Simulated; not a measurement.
Coupled-cluster run, C₃H₉AsO, SMILES `CC[AsH]OC`.

```yaml
crystal:
  periodic: [false, false, false]
  atoms:
    - {symbol: C, position_ang: [0.740847, 1.301785, 1.517367]}
    - {symbol: C, position_ang: [0.360148, -0.167685, 1.529047]}
    - {symbol: As, position_ang: [-1.063631, -0.555340, 0.240865]}
    - {symbol: O, position_ang: [0.037543, -0.470446, -1.184852]}
    - {symbol: C, position_ang: [-0.587150, -0.459369, -2.445387]}
    - {symbol: H, position_ang: [1.095612, 1.603147, 0.529487]}
    - {symbol: H, position_ang: [1.539920, 1.507251, 2.234371]}
    - {symbol: H, position_ang: [-0.109240, 1.938602, 1.776132]}
    - {symbol: H, position_ang: [-0.010289, -0.480661, 2.510028]}
    - {symbol: H, position_ang: [1.209558, -0.804707, 1.274915]}
    - {symbol: H, position_ang: [-1.002151, -2.079255, 0.444335]}
    - {symbol: H, position_ang: [-1.007087, -1.440215, -2.704138]}
    - {symbol: H, position_ang: [0.173851, -0.207721, -3.187687]}
    - {symbol: H, position_ang: [-1.390931, 0.285512, -2.505880]}
basis:
  gaussian: {orbitals: def2-TZVPP}
correlation: {method: ccsd_t}
output: {orbitals: {seedname: orbitals}}
```

```sh
$ dft run in.yaml --threads 2 --pin off --events-out ev --progress --plain --backend cuda
```

The program prints (abridged):

```
Functional definition: HF
  name "HF"
  cite "Fock, Z. Phys. 61, 126 (1930) doi:10.1007/BF01340294"
  parent pbe
  exchange = exact_x
  correlation = 0
1772 factors; integrals over basis functions are off by at most 1.0e-3 eV
mean field evaluation 1: about -66063.9167 eV, gradient 4.2e1 eV
mean field evaluation 2: about -66064.1999 eV, gradient 4.2e1 eV
mean field evaluation 4: about -66068.4044 eV, gradient 5.6e0 eV
mean field evaluation 8: about -66068.4935 eV, gradient 3.2e-1 eV
mean field evaluation 16: about -66068.4946 eV, gradient 1.6e-6 eV
mean field -66068.49461188 eV, -2427.9723941525 hartree, gradient 1.6e-6 eV, S^2 0.000000; 0 other end points of the search recorded, 0 dependent functions left out
13 core orbitals not correlated: weight in the atoms' cores, before any rotation towards them, 1.000 or more for the frozen orbitals, at most 0.000 for the correlated occupied ones
reference -66068.49461188 eV, -2427.9723941525 hartree; 21, 21 occupied and 264, 264 virtual orbitals, 1772 factors
second order -28.35522874 eV of doubles, -0.00000000 eV of singles
cycle   1  -28.64925665 eV  change   -2.9e-1 eV  update   1.2e-1
cycle   2  -29.38900299 eV  change   -7.4e-1 eV  update   3.5e-2
cycle   3  -29.53954656 eV  change   -1.5e-1 eV  update   1.8e-2
cycle   4  -29.52867782 eV  change    1.1e-2 eV  update   4.5e-3
cycle   5  -29.52771247 eV  change    9.7e-4 eV  update   2.1e-3
cycle   6  -29.52840462 eV  change   -6.9e-4 eV  update   6.5e-4
cycle   7  -29.52803568 eV  change    3.7e-4 eV  update   2.8e-4
cycle   8  -29.52797624 eV  change    5.9e-5 eV  update   8.4e-5
cycle   9  -29.52800792 eV  change   -3.2e-5 eV  update   3.1e-5
perturbative correction -1.13710166 eV, -0.0417877153 hartree
Total energy: -66099.15972147 eV, -2429.0993161442 hartree
```

It took 21 s on 2 threads of an AMD EPYC 7R13 on a shared host and a share of an NVIDIA H100 80 GB, with 0.86 GiB of host memory at the peak.

MP2 recovers 92.5 % of the CCSD(T) correlation energy and the triples give 3.7 %; T1 = 0.0112.
